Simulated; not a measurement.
Isolated molecules relaxed with PBE0-D4/def2-TZVP; ΔE leaves out vibrations. CCSD(T)/CBS adds triple-zeta CCSD(T) − MP2 to the extrapolated MP2 energy (def2 sets, frozen cores). Functionals use def2-TZVPP. Each species was taken in one conformer, which may not be the lowest.

`FBOC(F)(F)F` + `B[SiH2]O` → `B[SiH2]OBF` + `OC(F)(F)F`  (ligand exchange at a B–O bond)

| level | ΔE (kJ/mol) |
| --- | --- |
| PBE-D4 | -25.1 |
| r2SCAN0 | -25.6 |
| LC-ωPBE | -26.0 |
| MP2/def2-QZVPP | -25.3 |

Task: What does CCSD(T)/CBS give? (Estimate.)

Result: Computed: -24.8 kJ/mol. The listed levels differ from it by -0.3, -0.8, -1.2, -0.5 kJ/mol.

Largest T1 diagnostic among the species: 0.013.

At CCSD(T), def2-SVP lies −6.8 kJ/mol from the extrapolated value and def2-TZVPP −0.1 kJ/mol. Leaving LDA and LC-ωPBE aside and taking each functional with its dispersion term where it has one, the values, not all of them listed here, spread over 3.7 kJ/mol, from BHLYP-D4 to revPBE-D4.

CCSD(T)/CBS has its own doubt, a few kJ/mol and more with outer-core shells, so smaller differences from it don't rank the levels.

Wall-clock times of runs on species here (6 to 10 atoms): revPBE-D4/def2-TZVPP single point (4 runs), 1.2 to 1.8 s each; CCSD(T)/def2-TZVPP single point (4 runs), 22 s to 2.8 min each. They ran on 2 to 4 threads of various Arm Neoverse and Intel Xeon processors (where recorded). Some hosts were shared, and the program was a development build.
